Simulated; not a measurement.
Reactions of AlH7OSi2 (`O[SiH2][AlH][SiH3]`).

Program: an electronic-structure code. Geometries: PBE0-D4/def2-TZVP. ΔE: electronic, gas phase. CCSD(T)/CBS is the MP2 limit (def2-TZVPP, def2-QZVPP) plus CCSD(T) − MP2 in def2-TZVPP, frozen cores. This one scheme is used for every species. DFT in def2-TZVPP. For Br outer-core shells are correlated without core-valence functions, which leaves a few kJ/mol of doubt a bond. Scalar relativity is left out up to krypton. One conformer a species, not always the lowest.

```csv
reaction,HF/CBS(def2) (eV),B2PLYP (eV),ωB97M-V (eV)
`O[SiH2][AlH][SiH3]` + `CN[SiH2]O` → `CN([SiH2]O)[SiH2]O` + `[AlH2][SiH3]`,-0.85,-0.78,-0.87
`O[SiH2][AlH][SiH3]` + H₂O → `[OH][AlH][SiH3]` + silanol,-1.76,-1.65,-1.61
`O[SiH2][AlH][SiH3]` → `[SiH3][O][AlH][SiH3]`,-2.06,-1.87,-1.83
`O[SiH2][AlH][SiH3]` → `[AlH2][SiH3]` + `O[SiH]`,1.66,1.74,1.70
`O[SiH2][AlH][SiH3]` + H₂O → `[OH][AlH][SiH2]O` + SiH₄,-1.57,-1.49,-1.44
`O[SiH2][AlH][SiH3]` + `O[SiH](O)S` → `O[SiH](O)S[SiH3]` + `O[SiH2][AlH2]`,-0.68,-0.58,-0.64
`O[SiH2][AlH][SiH3]` + `C#C[Si](Cl)(Cl)Cl` → `C#C[SiH2][AlH][SiH3]` + `O[Si](Cl)(Cl)Cl`,-0.16,-0.46,-0.62
`O[SiH2][AlH][SiH3]` + `CC(=N)O` → `CC(=N)O[SiH2]O` + `[AlH2][SiH3]`,-1.43,-1.28,-1.32
`O[SiH2][AlH][SiH3]` + acetylene → `C#C[SiH2][AlH][SiH3]` + H₂O,0.75,0.29,0.16
`O[SiH2][AlH][SiH3]` + HBr → `[SiH3][AlH][Br]` + silanol,-2.10,-1.90,-1.90
```

**Question.** Give the CCSD(T)/CBS values in the same order. (An estimate is asked.)

**Answer.** Computed: -0.81, -1.53, -1.80, 1.84, -1.36, -0.59, -0.53, -1.26, 0.18, -1.87 eV.

Largest T1 diagnostic: 0.016, for `O[SiH]`.

Wall-clock times of runs on species here (2 to 15 atoms): PBE0-D4/def2-TZVPP single point (22 runs), 0.2 to 8 s each on 2 to 4 threads, plus one NVIDIA H100 GPU for 2 of the runs; PBE0-D4/def2-TZVP vibrational analysis (18 runs), 0.8 s to 2.9 min each on 2 to 4 threads. They ran on various AMD EPYC and Arm Neoverse processors (where recorded). Some hosts and some GPUs were shared, and the program was a development build.
